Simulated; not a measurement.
Reactions of C5H5F, SMILES `C=C(F)C#CC`.

Computed with an electronic-structure code on PBE0-D4/def2-TZVP structures; ΔE is electronic, products minus reactants. CCSD(T)/CBS adds triple-zeta CCSD(T) − MP2 to the extrapolated MP2 energy (def2 sets, frozen cores). This one scheme is used for every species. DFT in def2-TZVPP. Elements past krypton have def2 core potentials. For Sn outer-core shells are correlated without core-valence functions, which leaves a few kJ/mol of doubt a bond. Each species was taken in one conformer, which may not be the lowest.

| reaction | CCSD(T)/CBS(def2) (kJ/mol) |
| --- | --- |
| `C=C(F)C#CC` + `[NH2][SnH3]` → `C=C(F)[NH][SnH3]` + `C#CC` | ? |
| `C=C(F)C#CC` + CH₃OH → `CC#COC` + `C=CF` | 82 |
| `C=C(F)C#CC` + CH₃NH₂ → `C=C(F)NC` + `C#CC` | 9 |
| `C=C(F)C#CC` + H₂O → `CC#CO` + `C=CF` | 101 |

Question: Fill in the missing values. (Estimate.)

Answer: Computed: `C=C(F)C#CC` + `[NH2][SnH3]` → `C=C(F)[NH][SnH3]` + `C#CC`: +1.1 kJ/mol.

Largest T1 diagnostic: 0.013, for `C=C(F)[NH][SnH3]`.

Wall times of runs on species here: PBE0-D4/def2-TZVP vibrational analysis (8 runs), 0.8 s to 1.9 min each. They ran on 2 to 4 threads of Arm Neoverse V1 or Intel Xeon Platinum 8488C (where recorded). Some shared hosts; development build.
